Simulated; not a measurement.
The aim was a calculation of Br2Pb (SMILES [Br][Pb][Br]), singlet, at a GFN2-xTB geometry (such geometries of metal compounds can be far from the true shape) (core potentials on Pb) with R2SCAN/def2-SVP.

Input for the program:
Input:
```yaml
crystal:
  periodic: [false, false, false]
  atoms:
    - {symbol: Pb, position_ang: [0.00240630, 0.00054633, 0.75031546]}
    - {symbol: Br, position_ang: [1.12249584, -1.65311511, -0.88134668]}
    - {symbol: Br, position_ang: [-1.12813346, 1.65183512, -0.87653525]}
basis:
  gaussian:
    orbitals: def2-SVP
hamiltonian:
  xc: r2scan
accuracy: tight
```

Output, abridged:

```
Error: YAML parse error: error: line 12 column 1: unknown variant `tight`, expected one of low, medium, high
  --> <input>:12:1
   |
10 | hamiltonian:
11 |   xc: r2scan
12 | accuracy: tight
   | ^ unknown variant `tight`, expected one of low, medium, high
```

Question: Reading the error message, why isn't this the intended calculation, and what should change?

Answer: accuracy has a value that isn't offered. The program stops before any SCF cycle: `Error: YAML parse error: error: line 12 column 1: unknown variant 'tight', expected one of low, medium, high`. Mend: use low, medium or high, or drop the line to take the default, as done here.
```diff
   xc: r2scan
-accuracy: tight
```
The mended run converges to -5340.75556 Eh.
